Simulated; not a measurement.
A geometry optimisation of CHBeFO with BLYP-D3(BJ)/def2-SVP

The starting geometry of this gas-phase singlet was optimised with GFN2-xTB.

```xyz
5

C     0.2408    0.9121    1.6926
Be   -0.2045   -0.0499   -0.8495
F     0.8077    0.5768   -1.6002
O    -0.1711    0.7498    0.6645
H    -1.0210   -1.0412   -0.8477
```

**Question.** Predict what it relaxes into with BLYP-D3(BJ)/def2-SVP.

**Answer.** It loosens into BeFH + CO, which stay close as a complex. Contacts that open: Be2–O4 (1.71 → 2.79 Å).

The energy falls by 0.45 eV over 29 steps:

| step | E − E(last) (eV) |
| --- | --- |
| 1 | 0.448 |
| 4 | 0.086 |
| 7 | 0.003 |
| 10 | 0.001 |
| 13 | 0.001 |
| 17 | 0.000 |
| 20 | 0.000 |
| 23 | 0.000 |
| 26 | 0.000 |
| 29 | 0.000 |

Final geometry (Å):

| atom | x (Å) | y (Å) | z (Å) |
| --- | --- | --- | --- |
| C | 0.3363 | 1.3712 | 2.0675 |
| Be | -0.2292 | -0.3146 | -1.3655 |
| F | 0.7889 | 0.6043 | -1.6592 |
| O | -0.0543 | 0.7064 | 1.2224 |
| H | -1.1898 | -1.2197 | -1.2055 |

The end wasn't checked by frequencies. Run with an electronic-structure code, 37 s on 1 thread of Arm Neoverse V2, on a shared host.
